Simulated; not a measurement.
Candidate structures and what became of them. Ge2H6O2, drawn as [OH][GeH2][O][GeH3]. Multiplicity 1 throughout.

Atoms are numbered as in this geometry, which each start damages in one way:

```xyz
10

O      2.6223    -0.8375    -0.2983
Ge     0.8352    -0.8629    -0.2033
O      0.2822     0.8103     0.0450
Ge    -1.4765     0.9165     0.2545
H      2.9931     0.0844    -0.2671
H      0.3284    -1.4546    -1.5473
H      0.4506    -1.7274     1.0013
H     -2.2584     0.2875    -0.9248
H     -1.8301     2.4418     0.3121
H     -1.9470     0.3418     1.6277
```
Charge 0, spin multiplicity 1.

Method: PBE0/def2-TZVP, restricted as run.

ΔE is the electronic energy of the final structure above the lowest one found. Bonds are judged by distance (1.2 times the sum of covalent radii, 1.32 for bridging hydrogen, 1.5 where pieces are held stiffly; atoms across a flat four-ring of two O, N, S or halogen bridges, and doubly bridged s-block atoms, are not joined). A few starts can't show that the lowest structure is among them.
B: Distances between the pieces and their soft modes are only loosely converged.

|  | start | first stationary point | final structure | point group | ΔE (kcal/mol) |
|---|---|---|---|---|---|
| A | bond O1-Ge2 stretched by 0.5 A | minimum | same bonds | C1 | 0.0 |
| B | H8 moved onto O1 | minimum of the loosely bound pieces | ? | C1 | ? |
| C | H5 moved onto O3 | minimum | lost O–H; formed O–H (bonds: 5 Ge–H, 3 Ge–O, 1 H–O) | C1 | ? |

Q: Estimate the withheld entries.

A: 
- B, ΔE (kcal/mol): 38.1
- C, ΔE (kcal/mol): 46.1
- B, final structure: complex of Ge2H4O + H2O (closest contact O···H 1.9 Å), O.[O]1[GeH2][GeH2]1
